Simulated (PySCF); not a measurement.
## Excited states of `ClC1=C=CCCCCC1`, C$_{8}$H$_{11}$Cl

Level of theory: TDA CAM-B3LYP/def2-SVP excited states, vertical, gas phase in PySCF 2.14.0. Geometry: GFN2-xTB.

Input:
```
{"job": {"kind": "states", "xc": "CAM-B3LYP", "basis": "def2-SVP", "tda": true, "soc": true, "nstates": 5, "ntriplets": 4, "nquad": 4}, "charge": 0, "multiplicity": 1}
Cl     1.259257     2.063919     2.260772
C      0.907570     1.437778     0.668624
C     -0.214639     1.684553     0.061915
C     -1.334481     1.466759    -0.557842
C     -2.053142     0.161069    -0.326349
C     -1.142013    -0.884404     0.323809
C      0.113441    -1.211362    -0.512607
C      1.457677    -0.928872     0.175063
C      1.935722     0.529252     0.058797
H     -1.770650     2.164287    -1.257129
H     -2.931104     0.325124     0.305229
H     -2.407875    -0.205140    -1.293675
H     -1.726582    -1.793926     0.475381
H     -0.845249    -0.524848     1.309004
H      0.093213    -2.273170    -0.766207
H      0.080598    -0.657713    -1.451814
H      2.221854    -1.563467    -0.280111
H      1.389603    -1.202156     1.229458
H      2.891772     0.642443     0.569709
H      2.069880     0.780555    -0.995064
```
Coordinates are in Å.

Command: `OMP_NUM_THREADS=1 python excited_run.py task.json out`

Question: Show the output.

Answer: H and L stand for HOMO and LUMO.
```
coarse grid: 17136 points
cycle   1  E = -770.8988345218  dE =  1.493e+00  |g| = 3.720e-01  |ddm| = 4.954e+00
cycle   2  E = -770.9091969687  dE = -1.036e-02  |g| = 3.676e-01  |ddm| = 8.848e-01
cycle   3  E = -770.9401164176  dE = -3.092e-02  |g| = 6.658e-02  |ddm| = 4.806e-01
cycle   4  E = -770.9410511854  dE = -9.348e-04  |g| = 3.491e-02  |ddm| = 1.268e-01
cycle   5  E = -770.9413665895  dE = -3.154e-04  |g| = 6.414e-03  |ddm| = 5.040e-02
cycle   6  E = -770.9413765896  dE = -1.000e-05  |g| = 1.945e-03  |ddm| = 1.015e-02
cycle   7  E = -770.9413776018  dE = -1.012e-06  |g| = 8.536e-04  |ddm| = 3.414e-03
final grid: 160504 points
cycle   8  E = -771.0590231880  dE = -6.180e-05  |g| = 4.115e-03  |ddm| = 4.846e-02
cycle   9  E = -771.0590244531  dE = -1.265e-06  |g| = 3.688e-03  |ddm| = 1.070e-02
cycle  10  E = -771.0590279926  dE = -3.540e-06  |g| = 3.484e-04  |ddm| = 4.620e-03
cycle  11  E = -771.0590280237  dE = -3.107e-08  |g| = 1.405e-04  |ddm| = 9.296e-04
cycle  12  E = -771.0590280281  dE = -4.376e-09  |g| = 6.966e-05  |ddm| = 2.962e-04
cycle  13  E = -771.0590280293  dE = -1.227e-09  |g| = 8.324e-06  |ddm| = 9.764e-05
cycle  14  E = -771.0590280293  dE = -3.297e-11  |g| = 5.123e-06  |ddm| = 3.038e-05
converged SCF energy = -771.0590280293

Singlet excitations
state   eV       nm        f     d(h-e)  d(exc)  Lambda  PR(NTO)  |dmu|/D   mu/D   main configurations
  1   5.0555   245.2   0.00314   0.701   2.683   0.712   1.022    1.598    1.872   H->L 0.78, H->L+1 0.17
  2   5.9534   208.3   0.00569   0.857   2.612   0.710   1.010    1.944    3.464   H-1->L 0.46, H-1->L+1 0.38
  3   6.9990   177.1   0.22104   0.497   2.910   0.701   1.186    1.290    1.347   H->L+1 0.59, H-1->L+1 0.20, H->L 0.12
  4   7.2688   170.6   0.00367   1.840   3.106   0.405   1.027    4.867    3.306   H-2->L 0.92
  5   7.6115   162.9   0.70898   0.503   2.861   0.678   1.466                     H-1->L 0.41, H-1->L+1 0.35, H->L+1 0.09

Triplet excitations (Tamm-Dancoff)
state   eV     d(h-e)  d(exc)  Lambda  PR(NTO)   main configurations
  1   3.8406   0.213   2.359   0.699   1.137   H->L 0.70, H->L+1 0.14
  2   4.4127   0.122   2.307   0.736   1.475   H-1->L 0.69, H->L+1 0.17
  3   4.8844   0.476   2.603   0.720   1.067   H->L+1 0.58, H->L 0.25, H-1->L 0.08
  4   5.8042   0.887   2.576   0.661   1.011   H-1->L+1 0.82, H-1->L 0.10
S1 - T1 = 1.2149 eV

Spin-orbit couplings |<S|Hso|T>| (cm-1)
             T1       T2       T3       T4
S0       26.592    9.994   77.833   18.878
S1       29.241   14.497   20.241    3.365
S2       24.965    7.305    1.988   17.809
S3       12.764   11.030   33.300   41.553
S4       80.824   50.930   71.636   25.407
S5        2.702    6.693   26.594   15.513
T1 sublevels (cm-1): 0.000 0.225 0.234   radiative rates (1/s): 20.5 128 13.5
```

It took 46 s wall time on 1 thread of an Arm Neoverse V2, shared host, peak memory 0.92 GiB.
